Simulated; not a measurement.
Results of a calculation; reference values are marked as such.
Question: Isoelectronic series with 25 electrons, all held in the configuration [Ar] 3d7, which need not be the ground one along the series. Level of theory: Dirac Kohn-Sham, PBE, spin-unpolarised, spherical densities, finite nucleus; open shells fill j = l - 1/2 first; Fermi nuclear charge, rms radius of each element as measured or else 0.836 A^(1/3) + 0.57 fm (a radial shooting solver on a logarithmic mesh with Libxc functionals). Total energies (hartree) and mean radii <r> (bohr) (* marks an orbital that is empty in some or all of the ions):

ion,E (hartree),4s1/2*,3d5/2,3d3/2,3p3/2,3p1/2
Lu46+,-12932.7778,0.3993,0.1833,0.1795,0.2065,0.1940
Fr62+,-20669.8848,0.2998,0.1425,0.1378,0.1605,0.1452
Am70+,-25460.0532,0.2638,0.1281,0.1231,0.1439,0.1269
Lr78+,-31001.0749,0.2334,0.1163,0.1109,0.1302,0.1113
Rg86+,-37454.0160,0.2072,0.1064,0.1006,0.1186,0.09739

Estimate the row of Au54+.

Answer: E (hartree) -16519.7397; 4s1/2* 0.3438; 3d5/2 0.1604; 3d3/2 0.1561; 3p3/2 0.1808; 3p1/2 0.1670.

Time and hardware: 6 timed runs behind this needed 0.05 s of wall time each, on one thread (processor not recorded).
